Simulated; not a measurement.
Mulliken charges of `C=[N][AlH][SiH3]` from r2SCAN/def2-TZVPP (PBE0-D4/def2-TZVP geometry).

```
atom   x (Å)   y (Å)   z (Å)  charge (e)
  C1  -1.724   1.684  -0.734       0.061
  N2  -0.601   1.214  -0.485      -0.344
 Al3   0.959   0.509  -0.126       0.485
 Si4   0.932  -1.787   0.715       0.023
  H5  -2.199   1.588  -1.722       0.070
  H6  -2.317   2.227   0.018       0.069
  H7   2.228   1.422  -0.378      -0.157
  H8   1.710  -2.702  -0.171      -0.069
  H9   1.548  -1.879   2.071      -0.069
 H10  -0.453  -2.327   0.814      -0.068
```

By hand: the dipole of these point charges (1 e Å = 4.8032 D).

Σ q r = (-0.269, 0.407, -0.169) e Å, of length 0.516 e Å = 2.48 D.

How does the dipole of the full density compare? (An estimate is asked.)

The program gave: (-0.299, 0.185, -0.089) e Å, 1.74 D; the point charges give 1.43 times that, at 24° from its direction.

Point charges leave out the atoms' own dipoles, such as those of lone pairs, and Mulliken's split depends on the basis, so the two needn't agree.

Wall-clock times of runs on this molecule (10 atoms): PBE0-D4/def2-TZVPP single point, 2.9 s; PBE0-D4/def2-TZVP vibrational analysis, 2.1 min; PBE0-D4/def2-TZVP relaxation, 3.9 min. They ran on 2 threads of Intel Xeon 6975P-C. The hosts were shared, and the program was a development build.
